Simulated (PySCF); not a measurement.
# Pa⁵⁰⁺: ionisation energy

Pa⁵⁰⁺ [Kr] 4d5 [4d3/2^4 4d5/2^1, M_J = 5/2] → Pa⁵¹⁺ [Kr] 4d4 [4d3/2^4, M_J = 0], as a difference of total energies. Computed with PySCF 2.14 in an uncontracted even-tempered set (16 s from 7.4 bohr⁻², ratio 2.8; 14 p from 9.6 bohr⁻², ratio 2.8; 9 d from 9.6 bohr⁻², ratio 2.8; 3 f from 38 bohr⁻², ratio 3), with the two-component X2C-1e Hamiltonian. Correlated levels: [Ar] 3d10 frozen; the 90 highest virtual spinors dropped. "Screened" scales the spin-orbit matrix elements by Boettger's factors to mimic the two-electron term; Breit and QED terms are absent.

| method | ionisation energy (eV) |
| --- | --- |
| GHF (spin-free) | 2873.1 |
| GMP2 (spin-free) | 2872.9 |
| GHF (screened spin-orbit) | 2836.9 |
| GMP2 (screened spin-orbit) | 2836.7 |

Breit and QED terms and the two-electron picture change are absent.

The spin-free rows relax to the high-spin LS determinant and lack the spin-orbit shift.

The labels give the starting determinants; with spin-orbit coupling the two ends relaxed to ⟨J²⟩ = 8.75, ⟨L²⟩ = 7.03, ⟨S²⟩ = 2.78 and ⟨J²⟩ = 0.00, ⟨L²⟩ = 2.61, ⟨S²⟩ = 2.61.

For comparison: 2837 ± 4 eV (theoretical estimate listed by NIST; NIST Atomic Spectra Database, ionization energies).
